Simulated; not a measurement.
All-electron atom: N2+ in [He] 2s2 2p1 (the NIST ground configuration).

All-electron calculation, scalar-relativistic Kohn-Sham, AM05, spin-unpolarised, spherical densities, finite nucleus; Fermi nuclear charge, rms radius 2.5582 fm. Program: a radial shooting solver on a logarithmic mesh with Libxc functionals.

Energy parts (hartree):
| part | energy |
|---|---|
| total | -52.57454 |
| kinetic | 52.43003 |
| electron-nucleus | -117.91227 |
| Hartree | 18.28294 |
| exchange-correlation | -5.37524 |

Orbitals (lengths in bohr, moments of r in powers of bohr; <r^-3> diverges for s and p1/2; r(max) is where P^2 peaks):
orbital  occ.  eigenvalue (hartree)  <r^-3>  r(max)    <r^2>    <r^4>
1s          2             -15.47060       -  0.1489  0.07168  0.01349
2s          2              -1.79665       -  0.9600    1.631    4.736
2p          1              -1.37200   4.680  0.8633    1.606    5.336

The highest occupied level is 2p at -37.334 eV. For comparison, the ionisation energy in NIST's Atomic Spectra Database is 47.445 eV (semi-empirical). In exact Kohn-Sham theory the highest level is minus the ionisation energy, but local and semilocal functionals leave it too shallow, through self-interaction and a potential that decays too fast; potentials with the right tail come closer. Summed over all electrons, <r^2> = 5.013 bohr^2, which gives a Langevin (diamagnetic) susceptibility term of -3.97 x 10^-6 cm^3/mol.

Beside tabulated values, note that spin-unpolarised runs miss the spin-polarisation part of the exchange energy of open shells.

The calculation behind this took 0.04 s (wall time) on one thread (processor not recorded).
